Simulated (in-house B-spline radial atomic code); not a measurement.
Ionisation energies along the 43-electron series, configuration [Kr] 4d7, as differences of self-consistent energies. NIST's values go from ground level to ground level; the uncertainty of those that are theory runs from under 0.1 % in few-electron ions to several per cent in heavy many-electron ones. Computed with a radial B-spline atomic code at the basis-set limit: non-relativistic Hartree-Fock, average of the configuration, point nuclei.

This level leaves out relativity, spin-orbit splitting included, which matters for heavy ions.

```json
{"ion": "Am52+", "configuration after": "[Kr] 4d6", "ionisation energy (eV)": "3112.3", "IE/(q+1)² (eV)": "1.108", "-ε less Coulomb ΔSCF (eV)": "1.4349", "tabulated value (eV)": "3101", "computed minus tabulated (eV)": "11"}
{"ion": "Cm53+", "configuration after": "[Kr] 4d6", "ionisation energy (eV)": "?", "IE/(q+1)² (eV)": "?", "-ε less Coulomb ΔSCF (eV)": "?", "tabulated value (eV)": "?", "computed minus tabulated (eV)": "?"}
{"ion": "Bk54+", "configuration after": "[Kr] 4d6", "ionisation energy (eV)": "3325.4", "IE/(q+1)² (eV)": "1.0993", "-ε less Coulomb ΔSCF (eV)": "1.4389", "tabulated value (eV)": "3315", "computed minus tabulated (eV)": "10"}
{"ion": "Cf55+", "configuration after": "[Kr] 4d6", "ionisation energy (eV)": "3434.5", "IE/(q+1)² (eV)": "1.0952", "-ε less Coulomb ΔSCF (eV)": "1.4408", "tabulated value (eV)": "3424", "computed minus tabulated (eV)": "10"}
{"ion": "Es56+", "configuration after": "[Kr] 4d6", "ionisation energy (eV)": "3545.3", "IE/(q+1)² (eV)": "1.0912", "-ε less Coulomb ΔSCF (eV)": "1.4427", "tabulated value (eV)": "3535", "computed minus tabulated (eV)": "10"}
{"ion": "Fm57+", "configuration after": "[Kr] 4d6", "ionisation energy (eV)": "3657.8", "IE/(q+1)² (eV)": "1.0873", "-ε less Coulomb ΔSCF (eV)": "1.4446", "tabulated value (eV)": "3647", "computed minus tabulated (eV)": "11"}
{"ion": "Md58+", "configuration after": "[Kr] 4d6", "ionisation energy (eV)": "3772.1", "IE/(q+1)² (eV)": "1.0836", "-ε less Coulomb ΔSCF (eV)": "1.4465", "tabulated value (eV)": "3762", "computed minus tabulated (eV)": "10"}
{"ion": "No59+", "configuration after": "[Kr] 4d6", "ionisation energy (eV)": "3888.0", "IE/(q+1)² (eV)": "1.08", "-ε less Coulomb ΔSCF (eV)": "1.4483", "tabulated value (eV)": "3878", "computed minus tabulated (eV)": "10"}
{"ion": "Lr60+", "configuration after": "[Kr] 4d6", "ionisation energy (eV)": "4005.7", "IE/(q+1)² (eV)": "1.0765", "-ε less Coulomb ΔSCF (eV)": "1.4501", "tabulated value (eV)": "3996", "computed minus tabulated (eV)": "10"}
{"ion": "Rf61+", "configuration after": "[Kr] 4d6", "ionisation energy (eV)": "?", "IE/(q+1)² (eV)": "?", "-ε less Coulomb ΔSCF (eV)": "?", "tabulated value (eV)": "?", "computed minus tabulated (eV)": "?"}
{"ion": "Db62+", "configuration after": "[Kr] 4d6", "ionisation energy (eV)": "4246.1", "IE/(q+1)² (eV)": "1.0698", "-ε less Coulomb ΔSCF (eV)": "1.4535", "tabulated value (eV)": "4237", "computed minus tabulated (eV)": "9"}
{"ion": "Sg63+", "configuration after": "[Kr] 4d6", "ionisation energy (eV)": "4368.8", "IE/(q+1)² (eV)": "1.0666", "-ε less Coulomb ΔSCF (eV)": "1.4552", "tabulated value (eV)": "4360", "computed minus tabulated (eV)": "9"}
{"ion": "Bh64+", "configuration after": "[Kr] 4d6", "ionisation energy (eV)": "?", "IE/(q+1)² (eV)": "?", "-ε less Coulomb ΔSCF (eV)": "?", "tabulated value (eV)": "?", "computed minus tabulated (eV)": "?"}
{"ion": "Hs65+", "configuration after": "[Kr] 4d6", "ionisation energy (eV)": "4619.5", "IE/(q+1)² (eV)": "1.0605", "-ε less Coulomb ΔSCF (eV)": "1.4584", "tabulated value (eV)": "4610", "computed minus tabulated (eV)": "9"}
{"ion": "Mt66+", "configuration after": "[Kr] 4d6", "ionisation energy (eV)": "4747.4", "IE/(q+1)² (eV)": "1.0576", "-ε less Coulomb ΔSCF (eV)": "1.46", "tabulated value (eV)": "4740", "computed minus tabulated (eV)": "7"}
{"ion": "Ds67+", "configuration after": "[Kr] 4d6", "ionisation energy (eV)": "4876.9", "IE/(q+1)² (eV)": "1.0547", "-ε less Coulomb ΔSCF (eV)": "1.4616", "tabulated value (eV)": "4870", "computed minus tabulated (eV)": "7"}
```

**Question.** Fill in the row of Cm53+.

**Answer.** ionisation energy (eV): 3218.0; IE/(q+1)² (eV): 1.1036; -ε less Coulomb ΔSCF (eV): 1.4369; tabulated value (eV): 3207; computed minus tabulated (eV): 11.

**Question.** Fill in the row of Rf61+.

**Answer.** ionisation energy (eV): 4125.0; IE/(q+1)² (eV): 1.0731; -ε less Coulomb ΔSCF (eV): 1.4518; tabulated value (eV): 4116; computed minus tabulated (eV): 9.

**Question.** Fill in the row of Bh64+.

**Answer.** ionisation energy (eV): 4493.3; IE/(q+1)² (eV): 1.0635; -ε less Coulomb ΔSCF (eV): 1.4568; tabulated value (eV): 4486; computed minus tabulated (eV): 7.

Time and hardware: 32 timed runs behind this took 0.04 to 0.07 s of wall time each (median 0.07 s), on one thread (processor not recorded).
